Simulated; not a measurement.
A set of 12 reactions (ligand exchange), with CCSD(T)/CBS values in kJ/mol:

```
                                                              reaction      ΔE
   `[NH2][Sc]([OH])[O][SiH3]` + H–F → `[NH2][Sc]([OH])[F]` + `O[SiH3]`   -18.4
     `BB` + `[SiH3][SiH2]N[SiH2]Cl` → `BN([SiH2][SiH3])[SiH2]Cl` + BH₃  -123.5
     `[OH][Ga]([OH])[O][SiH3]` + H–F → `[OH][Ga]([OH])[F]` + `O[SiH3]`    -2.9
                    `[CH3][Zn][N](C)C` + HBr → `[CH3][Zn][Br]` + `CNC`  -155.2
                     `C[SiH2]/C(F)=C\F` + NH₃ → `C[SiH2]N` + `F/C=C/F`   -41.4
                         `COB(C)O[SiH3]` + H–F → `COB(C)F` + `O[SiH3]`    -7.2
   `BC(=C)C[SiH3]` + `CO[SiH](O)Cl` → `CO[SiH](Cl)O[SiH3]` + `BC(=C)C`  -107.4
`[NH2][Hf]([NH2])([F])[Cl]` + HCl → `[NH2][Hf]([NH2])([Cl])[Cl]` + H–F     7.6
                                   `CB(C)CN` + H–F → `CB(C)F` + CH₃NH₂  -146.4
                `B[CH2][SnH2][CH3]` + CH₃SH → `C[S][SnH2][CH3]` + `BC`   -41.7
                              `CSBO` + `C=C(N)S` → `C=C(N)SBO` + CH₃SH   -20.7
                     `[NH2][Y]([F])[F]` + H–F → `[F][Y]([F])[F]` + NH₃  -125.8
```

Isolated molecules relaxed with PBE0-D4/def2-TZVP; ΔE leaves out vibrations. CCSD(T)/CBS adds triple-zeta CCSD(T) − MP2 to the extrapolated MP2 energy (def2 sets, frozen cores). This one scheme is used for every species. Double bonds are as drawn, so ΔE can hold a change between cis and trans. DFT in def2-TZVPP. Elements past krypton have def2 core potentials. For Br, Ga, Hf, Sc, Sn, Y outer-core shells are correlated without core-valence functions, which leaves a few kJ/mol of doubt a bond. Scalar relativity is left out up to krypton. Each species was taken in one conformer, which may not be the lowest.

(1) Give the mean, mean absolute and largest difference (level minus CCSD(T)/CBS, kJ/mol) for: PBE-D4, r2SCAN-D4, ωB97X-V, ωB97M-V, PBE, r2SCAN, PBE0, MP2/def2-TZVPP, SCS-MP2/def2-TZVPP, CCSD/def2-TZVPP, MP2/def2-QZVPP, HF/CBS(def2), MP2/CBS(def2), CCSD/CBS(def2). (An estimate is asked.)

The largest T1 diagnostic in the set is 0.016, for `[NH2][Sc]([OH])[F]` (customary mark 0.02).

CCSD(T)/CBS is a level of theory with its own doubt, and the functionals carry their triple-zeta basis error, so these figures describe this set and don't rank the functionals.

## Answers

(1) Computed: 
```tsv
level	mean	mean absolute	largest
PBE-D4	2.0	8.6	-18.6
r2SCAN-D4	-2.0	7.9	-17.8
ωB97X-V	-3.2	7.0	-18.1
ωB97M-V	-2.7	5.5	-16.1
PBE	0.2	11.0	23.0
r2SCAN	-2.5	8.6	-19.2
PBE0	-1.8	7.8	17.6
MP2/def2-TZVPP	0.0	3.8	-11.9
SCS-MP2/def2-TZVPP	-2.1	4.7	-10.0
CCSD/def2-TZVPP	-1.1	3.6	-7.7
MP2/def2-QZVPP	-0.3	2.5	-9.8
HF/CBS(def2)	-14.3	17.7	-39.9
MP2/CBS(def2)	-0.3	2.6	-8.2
CCSD/CBS(def2)	-1.4	2.6	-6.3
```

Wall times of runs on species here (2 to 15 atoms): PBE-D4/def2-TZVPP single point (39 runs), 0.2 to 16 s each on 2 to 4 threads, plus one NVIDIA H100 GPU for 4 of the runs; B97M-V/def2-TZVPP single point (31 runs), 0.45 to 28 s each on 2 to 4 threads, plus one NVIDIA H100 GPU for one of the runs; MP2/def2-QZVPP single point (29 runs), 3.2 to 43 s each on 2 to 4 threads, plus one NVIDIA H100 GPU for 6 of the runs; PBE0-D4/def2-TZVP vibrational analysis (31 runs), 1.2 s to 6.3 min each on 2 to 4 threads, plus one NVIDIA H100 GPU for 2 of the runs. They ran on various AMD EPYC, Arm Neoverse and Intel Xeon processors (where recorded). Some hosts and some GPUs were shared, so the times are rough. The program was a development build.
